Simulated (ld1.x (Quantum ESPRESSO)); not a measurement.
## Scattering properties, TM potential for titanium (Ti)

| Quantity | Value |
| --- | --- |
| Element | Ti (Z = 22) |
| Generator | ld1.x (Quantum ESPRESSO) 7.5 |
| Type | norm-conserving Troullier–Martins (Kleinman–Bylander form) |
| Functional | PBE |
| Relativity | scalar-relativistic |
| Frozen core | [Ar] |
| Valence charge | 4 |
| Reference configuration | 3d2.5 4s1.5 4p0 |
| Partial waves | 4p (bound, empty): rc 3.50 bohr; 3d (bound): rc 1.60 bohr; 4s (bound): rc 2.65 bohr |
| Local potential | the s channel |
| Core correction | none |

The phase is arctan(r·u′/u) with u = r·R(r), unwrapped; energies in Ry, scanned from -2 to 5 Ry. A pole is an energy at which the radial function vanishes at the test radius. The pseudo phase is shifted by a multiple of π to meet the all-electron one at the reference energy, and phase errors are pseudo minus all-electron; the curves can meet again beyond the range given. Levels narrower than the energy grid can be missing from the lists of poles.

```json
{"channel": "s", "radius (bohr)": "3.82", "reference energy (Ry)": "-0.30", "poles, all-electron": "0.32, 3.88", "poles, pseudo": "0.31, 3.18", "unbroken range about the reference energy with phases within 0.05 rad": "below 1.2", "phase error 1 Ry above the reference energy (rad)": "-0.009"}
{"channel": "p", "radius (bohr)": "3.82", "reference energy (Ry)": "-0.09", "poles, all-electron": "0.88, 4.51", "poles, pseudo": "0.86, 4.42", "unbroken range about the reference energy with phases within 0.05 rad": "below 1.9", "phase error 1 Ry above the reference energy (rad)": "-0.007"}
{"channel": "d", "radius (bohr)": "3.82", "reference energy (Ry)": "-0.21", "poles, all-electron": "-0.14, 1.91", "poles, pseudo": "-0.14, 2.33", "unbroken range about the reference energy with phases within 0.05 rad": "below 0.3", "phase error 1 Ry above the reference energy (rad)": "+0.458"}
```

Phases in the d channel:

```csv
E (Ry),all-electron,pseudo
-2.00,1.387,1.387
-1.52,1.360,1.360
-1.04,1.315,1.316
-0.56,1.201,1.205
-0.08,-1.712,-1.705
0.40,-2.184,-2.114
0.88,-3.926,-3.522
1.36,-4.544,-4.435
1.84,-4.697,-4.624
2.32,-4.793,-4.710
2.80,-4.916,-4.773
3.28,-5.337,-4.840
3.76,-7.324,-4.949
4.24,-7.681,-5.288
4.72,-7.778,-7.019
```

The run behind this took 1.1 s (wall time) on one thread (processor not recorded).
